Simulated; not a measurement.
Consider the cleavage of the Si–Si bond: `[SiH3][SiH]1NC[SiH2]1` + NH₃ → `N[SiH]1NC[SiH2]1` + SiH₄.

Computed with an electronic-structure code on PBE0-D4/def2-TZVP structures; ΔE is electronic, products minus reactants. CBS: MP2 limit from def2 TZ/QZ plus the TZ coupled-cluster correction, frozen cores. This one scheme is used for every species. DFT in def2-TZVPP. B3LYP here is the variant with VWN-RPA as its local correlation; programs differ in this. One conformer a species, not always the lowest.

```tsv
level	ΔE (kJ/mol)
B3LYP-D4	-64.9
ωB97M-V	-71.2
SCS-MP2/def2-TZVPP	-74.8
CCSD/CBS(def2)	-67.7
```

What does CCSD(T)/CBS give? (Estimate.)

Computed: -65.5 kJ/mol. The listed levels differ from it by 0.6, -5.7, -9.3, -2.2 kJ/mol.

Largest T1 diagnostic among the species: 0.013.

From PBE to PBE0 (25 % exact exchange), in def2-TZVPP and without D4, ΔE moves by −4.5 kJ/mol. The D4 term adds +3.9 kJ/mol with B3LYP and +2.4 kJ/mol with PBE0; it sums over pairs of atoms, weighted by their polarisabilities, and B3LYP, whose exchange is more repulsive, gets the larger term. In def2-TZVPP, CCSD(T) changes the Hartree–Fock value by +16.4 kJ/mol (the triples alone add +2.2 kJ/mol) and MP2 changes it by +10.4 kJ/mol.

CCSD(T)/CBS has its own doubt, a few kJ/mol and more with outer-core shells, so smaller differences from it don't rank the levels.

Wall-clock times of runs on species here (4 to 14 atoms): B97M-V/def2-TZVPP single point (2 runs), 1.2 to 2 s each on 2 threads; CCSD(T)/def2-TZVPP single point (4 runs), 1 s to 16 min each on 2 to 4 threads. They ran on various AMD EPYC and Arm Neoverse processors (where recorded). Some hosts were shared with other jobs. The program was a development build.
